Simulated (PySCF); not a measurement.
Pt(Cp)(Me)3 (C8H14Pt), SMILES [CH3][Pt+]([CH3])[CH3].c1cc[cH-]c1 (of its parts, which are bonded in the computed structure), neutral, multiplicity 1.

Coordinates come from a B3LYP-D3(BJ)/def2-SVP optimisation. The geometry has at least one imaginary mode, so it is a saddle point at that level. The multiplicity is an assumed one; no other spin state was optimised. The isomer is the one that the SMILES or the coordinates give; other isomers of the formula were not compared. The def2 effective core potentials stand for the cores of Pt; spin–orbit coupling is left out.

These are PBE/def2-SVP (PySCF) values and carry that method's errors.

Isolated molecule, no solvent.

| Property | Result |
|---|---|
| total energy | -431.98066 hartree |
| highest occupied level | -5.18 eV |
| lowest empty level | -1.37 eV |
| orbital gap | 3.81 eV |
| dipole moment | 0.46 D |
| quadrupole, principal values (traceless, Buckingham form, about the centre of nuclear charge) | -5.74, 2.59, 3.15 D·Å |
| mean static polarisability | 124.8 bohr³ (18.49 Å³) |
| polarisability, principal values | 112.5, 112.8, 149.2 bohr³ |
